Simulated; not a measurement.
Isoelectronic series with 44 electrons, each ion in its NIST ground configuration. Method: scalar-relativistic Kohn-Sham, r2SCAN, spin-unpolarised, spherical densities, finite nucleus; meta-GGA in the generalised Kohn-Sham scheme; Fermi nuclear charge, rms radius of each element as measured or else 0.836 A^(1/3) + 0.57 fm; computed with a radial shooting solver on a logarithmic mesh with Libxc functionals. Total energies (hartree) and orbital eigenvalues (eV):

ion    configuration  E (hartree)         4d         4p         4s         3d
Os32+       [Kr] 4d8  -16716.3755  -1352.425  -1565.449  -1742.510  -3192.297
Ir33+       [Kr] 4d8  -17243.6697  -1424.317  -1644.452  -1829.914  -3335.482
Pt34+       [Kr] 4d8  -17780.7376  -1497.980  -1725.387  -1919.628  -3481.787
Au35+       [Kr] 4d8  -18327.7373  -1573.415  -1808.264  -2011.681  -3631.214
Hg36+       [Kr] 4d8  -18884.7439  -1650.623  -1893.089  -2106.098  -3783.764
Tl37+       [Kr] 4d8  -19451.9202  -1729.606  -1979.870  -2202.913  -3939.441
Pb38+       [Kr] 4d8  -20029.3439  -1810.366  -2068.615  -2302.150  -4098.247
Bi39+       [Kr] 4d8  -20617.1711  -1892.904  -2159.333  -2403.843  -4260.186
Po40+       [Kr] 4d8  -21215.4807  -1977.224  -2252.032  -2508.021  -4425.261
At41+       [Kr] 4d8  -21824.5918  -2063.325  -2346.720  -2614.738  -4593.473
Rn42+       [Kr] 4d8  -22444.0922  -2151.214  -2443.410  -2723.962  -4764.834
Fr43+       [Kr] 4d8  -23074.8866  -2240.888  -2542.106  -2835.824  -4939.335
Ra44+       [Kr] 4d8  -23716.7269  -2332.351  -2642.820  -2950.314  -5116.986
Ac45+       [Kr] 4d8  -24370.0830  -2425.606  -2745.560  -3067.513  -5297.787

Run times: 14 timed runs behind this took 0.11 to 0.12 s of wall time each (median 0.11 s), on one thread (processor not recorded).
